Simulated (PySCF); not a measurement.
## What settings do to a single point of Lu(Cp)3

The sound run of Lu(Cp)3 (singlet in the valence; each metal's 4f electrons, 14 of them, lie in its core potential, out of spins and levels) uses PySCF 2.14.0, RKS r2SCAN, Lu lcecp-1-SVP with ECP60, C def2-SVP, H def2-SVP; non-relativistic Hamiltonian with scalar-relativistic core potentials where named; density fitting; no spin-orbit coupling, grid (50, 194), threshold 1e-8 Eh and 55 cycles, at the relaxed geometry:

```xyz
31

Lu    0.0000    0.0000    0.0000
C     2.4178   -1.2216    0.0000
C     2.3731   -0.3916   -1.1467
C     2.3565    0.9638   -0.7079
C     2.3565    0.9638    0.7079
C     2.3731   -0.3916    1.1467
H     2.4519   -2.3104    0.0000
H     2.4086   -0.7285   -2.1854
H     2.3614    1.8424   -1.3542
H     2.3614    1.8424    1.3542
H     2.4086   -0.7285    2.1854
C    -0.1510    2.7047    0.0000
C    -0.8474    2.2510   -1.1467
C    -2.0129    1.5589   -0.7079
C    -2.0129    1.5589    0.7079
C    -0.8474    2.2510    1.1467
H     0.7749    3.2786    0.0000
H    -0.5734    2.4501   -2.1854
H    -2.7762    1.1238   -1.3542
H    -2.7762    1.1238    1.3542
H    -0.5734    2.4501    2.1854
C    -2.2668   -1.4831    0.0000
C    -1.5257   -1.8594   -1.1467
C    -0.3436   -2.5227   -0.7079
C    -0.3436   -2.5227    0.7079
C    -1.5257   -1.8594    1.1467
H    -3.2268   -0.9682    0.0000
H    -1.8352   -1.7216   -2.1854
H     0.4149   -2.9662   -1.3542
H     0.4149   -2.9662    1.3542
H    -1.8352   -1.7216    2.1854
```

There Lu1 has a Mulliken charge of 0.60 e and the dipole about the centre of mass is 0.00 D. Each run below changes one thing and starts from free metal ions and neutral atoms unless it says otherwise; with 55 cycles, smearing, a level shift and second-order steps follow where DIIS fails, and their cycles count. Energy shifts count from the sound run. On f atoms grids over 110 angular points are at least (60, 302).

| change | outcome | cycles | energy shift (eV) | largest force component (eV/Å) | charge on Lu1 (e) | dipole about the centre of mass (D) |
| --- | --- | --- | --- | --- | --- | --- |
| threshold 1e-06 | converged | 8 | 0.0000 | 0.01 | 0.60 | 0.00 |
| charge changed by +5, spin kept, limit 92 cycles | refused | – | – | – | – | – |
| H27 put 1.1 Å from Lu1, limit 72 cycles | converged | 13 | 14.49 | 33.40 | 0.20 | 2.68 |
| grid (40, 110) | converged | 9 | 0.0981 | 0.10 | 0.60 | 0.00 |

(1) How does the run with this change end: start from a density of up to 30 smeared cycles (not counted)?

Unsound on purpose, so not properties of the compound: H27 put 1.1 Å from Lu1, limit 72 cycles.

Forces carry noise of the integration grid, about 0.01 to 0.03 eV/Å.

No frequency check is given that shows the relaxed geometry to be a minimum. An lcecp potential fixes the number of 4f electrons, so in runs with it no electron can move into or out of that shell.

Results:

(1) outcome converged, cycles 8, energy shift (eV) 0.0000, largest force component (eV/Å) 0.01, charge on Lu1 (e) 0.60, dipole about the centre of mass (D) 0.00.

Timing: 6 of the runs behind this (PySCF; inputs of 31 atoms) took 27 s to 6.1 min of wall time each (median 53 s), on 8 threads of Arm Neoverse V1. The hosts were shared with other jobs, which can slow a run.
